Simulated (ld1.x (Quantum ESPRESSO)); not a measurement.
## PBE PAW dataset for calcium (Ca), non-relativistic all-electron reference.

| Quantity | Value |
| --- | --- |
| Element | Ca (Z = 20) |
| Generator | ld1.x (Quantum ESPRESSO) 7.5 |
| Type | PAW |
| Functional | PBE |
| Relativity | non-relativistic |
| Frozen core | [Ar] |
| Valence charge | 2 |
| Reference configuration | 3d0 4s2 4p0 |
| Partial waves | 4s (bound): rcut 3.35, rcutus 3.70 bohr; 4s channel at 3.05 Ry: rcut 3.35, rcutus 3.70 bohr; 4p (bound, empty): rcut 2.80, rcutus 3.45 bohr; 4p channel at 1.25 Ry: rcut 2.80, rcutus 3.45 bohr; 3d (bound, empty): rcut 2.45, rcutus 3.15 bohr; 3d channel at 2.3 Ry: rcut 2.45, rcutus 3.15 bohr |
| Local potential | all-electron potential smoothed inside 2.85 bohr (lloc = -2) |
| Core correction | a·sin(br)/r model core, default radius (ld1.x builds one for every PAW set, though the input has nlcc=.false.) |
| Augmentation charge | PSQ, radius 2.55 bohr |

Task: Is a potential produced?

Result: No. ld1.x (Quantum ESPRESSO) 7.5 stopped with "new_paw_hamiltonian: negative rho": the spherical valence density built from the smooth waves and the augmentation charge turned negative at some radius.

Time and hardware: the calculation behind this lasted 0.12 s of wall time on one thread (processor not recorded).
